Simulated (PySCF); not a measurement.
Compound: C₇H₅ClN (doublet state).
Structure used (GFN2-xTB), in Å, numbered top down from 1:
```xyz
14
C7H5ClN angstrom
C     -3.2291   -1.0231    0.1673
C     -1.9657   -0.8168    0.3050
C     -0.6630   -0.6075    0.4505
C      0.0721    0.3164   -0.3134
C      1.4526    0.5325   -0.1532
C      2.1453   -0.2216    0.8314
N      2.6923   -0.8356    1.6290
C      2.1551    1.4390   -0.9079
Cl     3.8282    1.7019   -0.7153
H     -3.6208   -1.7672   -0.5114
H     -3.9681   -0.4678    0.7268
H     -0.1315   -1.1813    1.2017
H     -0.4433    0.8956   -1.0653
H      1.6753    2.0350   -1.6673
```

The hyperfine couplings belong to this conformer and change with its torsions.

Identity: `C=[C]/C=C/C(C#N)=C/Cl` [radical].

The calculation used UKS B3LYP, pcH-1 on C Cl H N, non-relativistic, mean-field spin-orbit, GIAO (PySCF 2.14.0). Isolated species at its GFN2-xTB geometry (one conformer only). The geometry wasn't refined by DFT: couplings that depend on bond lengths, twists or pyramidal angles can differ widely from those at the functional's own minimum. Stability of the SCF solution: not tested. ⟨S²⟩ is 0.792 where a pure state has 0.75.

Largest spin populations (Mulliken): C4 (+0.52), C8 (+0.48), C2 (+0.41) and C5 (-0.21). Three atoms exceed +0.15. The angles at C4 add up to 360.0°, so it is planar.

Test a(H) = Q·ρ(C) for the protons on planar carbons with a spin population beyond ±0.08.

| H | C | ρ(C) | a(H) (G) | a/ρ (G) |
| --- | --- | --- | --- | --- |
| H12 | C3 | -0.188 | +4.22 | -22.5 |
| H13 | C4 | +0.516 | -11.46 | -22.2 |
| H14 | C8 | +0.484 | -12.09 | -25.0 |

A least-squares line through the origin gives Q = -23.4 G with Mulliken populations. In McConnell's picture π spin on carbon polarises the C–H bond and leaves opposite spin at the proton, which makes Q negative, as found here. Where ρ is negative the coupling is positive.

Leave H14 and its like out of the fit. How well does the relation then predict its coupling?

The other protons give Q = -22.3 G, so a = -22.3 × 0.484 ≈ -10.78 G, against the computed -12.09 G.

Couplings in gauss use g_iso = 2.0043.

The SMILES draws the unpaired electron on C2; the largest computed Mulliken spin population is on C4 (0.52 against 0.41).

Time and hardware: the PySCF run behind this (14 atoms in its input) took 2 min on one thread of Arm Neoverse V1, with a peak memory of 0.97 GiB. The host was shared with other jobs.
